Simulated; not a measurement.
A run on CH6GaInO (`[CH3][GaH][O][InH2]`) with other settings.

```yaml
crystal:
  periodic: [false, false, false]
  atoms:
    - {symbol: C, position_ang: [-0.203167, 1.753141, 0.112805]}
    - {symbol: Ga, position_ang: [-0.759359, 0.159526, 1.125428]}
    - {symbol: O, position_ang: [-0.168887, -1.441326, 0.616707]}
    - {symbol: In, position_ang: [0.803627, -2.112540, -0.972602]}
    - {symbol: H, position_ang: [0.196678, 1.487895, -0.867299]}
    - {symbol: H, position_ang: [-1.038935, 2.443863, -0.019585]}
    - {symbol: H, position_ang: [0.575027, 2.287930, 0.665440]}
    - {symbol: H, position_ang: [-1.680028, 0.142537, 2.394590]}
    - {symbol: H, position_ang: [0.961490, -0.985946, -2.260273]}
    - {symbol: H, position_ang: [1.313554, -3.735071, -0.795221]}
basis:
  gaussian: {orbitals: def2-SVPD}
hamiltonian: {xc: {name: r2SCAN}, dispersion: d3bj}
```

```sh
$ dft run in.yaml --threads 4 --pin off --events-out ev --progress --plain --max-ram 10444MiB
```

It prints (some lines left out):

```
Warning: the engine holds no damping parameters fitted to this dispersion correction and functional, so the run takes those fitted to r2scan beside the three-body term, which d3bj leaves out (hamiltonian.dispersion, under Limitations)
Functional definition: r2SCAN
1506 factors; their error is unknown
mean field evaluation 1: about -60709.8881 eV, gradient 8.7e1 eV
mean field evaluation 2: about -60570.4441 eV, gradient 2.0e2 eV
mean field evaluation 4: about -60724.4264 eV, gradient 1.6e1 eV
mean field evaluation 8: about -60725.1306 eV, gradient 2.7e-1 eV
mean field evaluation 16: about -60725.0856 eV, gradient 3.1e-4 eV
mean field -60725.08562351 eV, -2231.6057357225 hartree, gradient 5.4e-5 eV, S^2 0.000000; 0 other end points of the search recorded, 0 dependent functions left out
reference -60725.08564332 eV, -2231.6057364504 hartree; 36, 36 occupied and 125, 125 virtual orbitals, 1506 factors
Total energy: -60725.13668485 eV, -2231.6076121923 hartree
```

It took 4 s on 4 threads of an Arm Neoverse V1 on a shared host, with 0.51 GiB of host memory at the peak.
